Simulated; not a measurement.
Ne VI, 5 electrons, occupied as [He] 2s2 6d1 (not the ground configuration).

Calculated with a radial shooting solver on a logarithmic mesh with Libxc functionals: scalar-relativistic Kohn-Sham, SCAN, spin-polarised, spherical densities, finite nucleus; open shells are filled with parallel spins first; meta-GGA in the generalised Kohn-Sham scheme; Fermi nuclear charge, rms radius 3.0055 fm.

Energy parts (hartree):
| part | energy |
|---|---|
| total | -110.85534 |
| kinetic | 111.01035 |
| electron-nucleus | -236.52851 |
| Hartree | 22.41134 |
| exchange-correlation | -7.74852 |

Orbitals (lengths in bohr, moments of r in powers of bohr):
| orbital | occ. | eigenvalue (hartree) | <r^4> |
|---|---|---|---|
| 1s up | 1 | -38.37008 | 0.002812 |
| 1s down | 1 | -38.37008 | 0.002813 |
| 2s up | 1 | -6.94145 | 0.5874 |
| 2s down | 1 | -6.93158 | 0.5853 |
| 6d up | 1 | -0.48137 | 7712 |

The highest occupied level is 6d up at -13.099 eV. The spin density at the nucleus is -0.08620 e/bohr^3 (1s -0.00257, 2s -0.08363). Summed over all electrons, <r^2> = 77.61 bohr^2, which gives a Langevin (diamagnetic) susceptibility term of -61.5 x 10^-6 cm^3/mol. The density falls to 0.001 e/bohr^3 at r = 1.76 bohr.

Cost: the calculation behind this took 0.27 s of wall time on one thread (processor not recorded).
